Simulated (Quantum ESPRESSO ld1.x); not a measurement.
The numbers below are computed, except where a source is named.
Problem. The aim is neutral neptunium in [Rn] 5f4 6d1 7s2. This ld1.x (Quantum ESPRESSO 7.5) run was made with `OMP_NUM_THREADS=1 ld1.x < ld1.in > ld1.out`. Can the result be used? Name any fault.

```
 &input
    zed=93.0,
    iswitch=1,
    rel=2,
    dft='PBE',
    config='[Rn] 5f4 6d1 7s2',
    lsmall=.true.,
    isic=1,
    latt=1,
    prefix='ld1',
    max_out_wfc=37,
    file_charge='ld1.rho',
 /
```

Output (excerpt):

```
     Program LD1 v.7.5 starts

 %%%%%%%%%%%%%%%%%%%%%%%%%%%%%%%%%%%%%%%%%%%%%%%%%%%%%%%%%%%%%%%%%%%%%%%%%%%%%%
     Error in routine ld1_readin (1):
     isic and latter correction not allowed
 %%%%%%%%%%%%%%%%%%%%%%%%%%%%%%%%%%%%%%%%%%%%%%%%%%%%%%%%%%%%%%%%%%%%%%%%%%%%%%

     stopping ...
```

Solution. No (refused). The line at issue: isic=1 latt=1. The program stops in ld1_readin with "isic and latter correction not allowed": the two corrections exclude each other. The sound input gives -28879.51 hartree.
